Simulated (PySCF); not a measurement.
Fill in the blanks.

Species: Ga(CNMe)Et3, C₈H₁₈GaN.
SMILES: `C[CH2][Ga](<-[C-]#[N+]C)([CH2]C)[CH2]C`

| property | level | value |
| --- | --- | --- |
| rotational constants A, B, C | PBE0-D3(BJ)/def2-SVP | ? |
| dipole moment | PBE0/def2-SVPD | 6.61 D |
| HOMO energy | PBE0/def2-SVPD | -6.13 eV |
| LUMO energy | PBE0/def2-SVPD | -0.68 eV |
| lowest singlet excitation | TDDFT PBE0/def2-SVPD | ? |
| strongest line among the 15 lowest singlet transitions | TDDFT PBE0/def2-SVPD | ? |
| lowest triplet excitation (Tamm–Dancoff) | TDA PBE0/def2-SVPD | ? |
| static isotropic polarisability | PBE0/def2-SVPD | ? |
| electronic spatial extent ⟨r²⟩ about the centre of nuclear charge | PBE0/def2-SVPD | 2469 bohr² |
| 13C chemical shifts (computed TMS as zero) by class | GIAO B3LYP/pcSseg-1 (pcSseg-2 on Ga) | ? |
| 1H chemical shifts (computed TMS as zero) by class | GIAO B3LYP/pcSseg-1 (pcSseg-2 on Ga) | ? |
| isotropic shieldings of nuclei other than C and H, by class | GIAO B3LYP/pcSseg-1 (pcSseg-2 on Ga) | 77 (1 N), 1360 (1 Ga) ppm |

The electronic properties come from PySCF, for the isolated species, density fitting. One conformer (not necessarily the lowest) at the PBE0-D3(BJ)/def2-SVP geometry, without solvent or vibrations. The calculation is non-relativistic and has no spin–orbit coupling, an omission that weighs most on gallium. Atoms bound to Ga lack the heavy atom's spin–orbit term in their shielding, so their NMR values are less reliable. NMR classes are plain means over equivalent atoms (diastereotopic ones count apart unless rotation or inversion swaps them), as if these changed places fast; in this geometry the members of some classes differ.

(1) What are the rotational constants A, B, C?

(2) What is the lowest triplet excitation (Tamm–Dancoff)?

(3) Give the 1H chemical shifts (computed TMS as zero) by class.

(4) Give the 13C chemical shifts (computed TMS as zero) by class.

(5) Give the strongest line among the 15 lowest singlet transitions.

(6) The static isotropic polarisability?

(7) The lowest singlet excitation?

Results:

(1) 0.840, 0.649, 0.649 GHz.

(2) 4.19 eV.

(3) 3.36 (3 H), 1.11 (9 H), 0.18 (6 H) ppm.

(4) 163.0 (1 C), 25.9 (1 C), 15.4 (3 C), 2.7 (3 C) ppm.

(5) S4 at 4.60 eV (270 nm, f = 0.100).

(6) 139.0 au.

(7) 4.36 eV (284 nm, f = 0.000).

The principal polarisabilities are 134.4, 134.6 and 148.0 au; their mean is the isotropic value. The polarisability is 20.60 Å³ as a volume (1 au = 0.148185 Å³), or 1.34 au for each of the 104 electrons. No computed singlet falls in the visible range (750 to 380 nm, 1.65 to 3.26 eV); S1 lies 1.10 eV above its blue end.

Wall time of the runs with 28 atoms in the input: B3LYP/pcSseg-1 Ga:pcSseg-2 NMR shielding, 33 s; TDDFT PBE0/def2-SVPD, 75 s; PBE0-D3(BJ)/def2-SVP geometry optimisation, 3.2 min. They ran on 2 threads of AMD EPYC 9R45. The times give a sense of scale, and aren't a controlled comparison. The hosts were shared with other jobs.
